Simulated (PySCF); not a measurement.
Working out the ionisation energy of No

No [Rn] 5f14 7s2 (1S) → No⁺ [Rn] 5f14 7s1 (2S). Calculation: PySCF 2.14, in cc-pVDZ-X2C (9s8p6d4f1g, 100 functions); scalar relativity by spin-free X2C-1e. Frozen: [Kr] 4d10 4f14. Energies in hartree (1 hartree = 27.21139 eV):

```csv
part,No (lower),No⁺ (upper)
UHF,-36570.017729,-36569.819080
MP2 opposite-spin,-0.860554,-0.830879
MP2 same-spin,-0.550061,-0.538348
```

Problem. What does Hartree-Fock give?

Solution. (-36569.819080) − (-36570.017729) = 0.198649 hartree = 5.406 eV.

Problem. What do MP2 and SCS-MP2 (6/5 opposite-spin, 1/3 same-spin) give?

Solution. The opposite-spin parts differ by 0.807 eV and the same-spin parts by 0.319 eV. MP2: 5.406 + (0.807) + (0.319) = 6.532 eV. SCS-MP2: 5.406 + 1.2 × (0.807) + (0.319)/3 = 6.481 eV.

Measured between the centres of the two terms (NIST): 6.626 eV, so MP2 (valence and next inner shell) is off by -0.094 eV.

A double-zeta basis recovers only part of the correlation energy.

What remains against the reference includes basis incompleteness, the frozen core and correlation beyond second order.
